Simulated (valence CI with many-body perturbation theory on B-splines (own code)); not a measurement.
Results of a calculation; reference values are marked as such.
# Cn49+: what the settings do

Method: valence CI with perturbative core correlation (CI+MBPT): three valence electrons over a frozen Dirac-Fock core [Kr] 4d10 4f14, radial functions for each j: 6 s, 6 p, 5 d, 3 f, 1 g, with the one-electron correlation potential Σ1 (screened to all orders), the two-electron term Σ2, the three-electron term Σ3, Breit, model QED; selected single and double excitations, second order for the rest, scaled by the run's own slope (own B-spline code, finite nucleus).

No measured spectrum was set against this ion. As an estimate, large intervals hold to a few tenths of a per cent, small ones and those within an open d or f shell to about a per cent. The list stops below the first excitations out of the core. The start configuration was taken from a lighter ion of the sequence.

The reference run has the lowest level (5s^2 5p1/2) J=1/2 and an ionisation energy of 2356.48 eV. Its largest variational space holds 1658 state functions.

Levels are named by their leading jj configuration (3d3/2^4 stands for four electrons in 3d with j = 3/2), which in mixed levels can hold well under half, so a name can repeat and another be missing.

Changed runs:
A. scale of Σ1 1 → 0
B. cutoff of virtual states (hartree) 25088 → 150000
C. logarithmic knot step 0.27 → 0.4; three-electron term on → off
D. start configuration 5s2 5p1 → 5s2 6p1 (bad on purpose)

Excitation energies of the reference run in cm⁻¹, and shifts in cm⁻¹:

| Level | Reference | A | B | C |
| --- | --- | --- | --- | --- |
| (5s 5p1/2^2) J=1/2 | 912706 | +1030 | -2.9 | -152 |
| (5s^2 5p3/2) J=3/2 | 2215680 | -9513 | +22 | -121 |
| (5s 5p1/2 5p3/2) J=3/2 | 3026870 | -8441 | +19 | -428 |
| (5s 5p1/2 5p3/2) J=5/2 | 3090410 | -8477 | +19 | -369 |
| Ionisation energy (eV) | 2356.48 | -3.67 | +0.0033 | +0.0087 |

Run D: It gave no result: the start configuration must fill the lowest shells above the core. The program said: "6p is not the lowest shell of its kind above the core".

Time and hardware: 4 of the runs behind this needed 78 s to 2 min of wall time each, on one thread of Arm Neoverse N1. The hosts were shared with other jobs, which can slow a run.
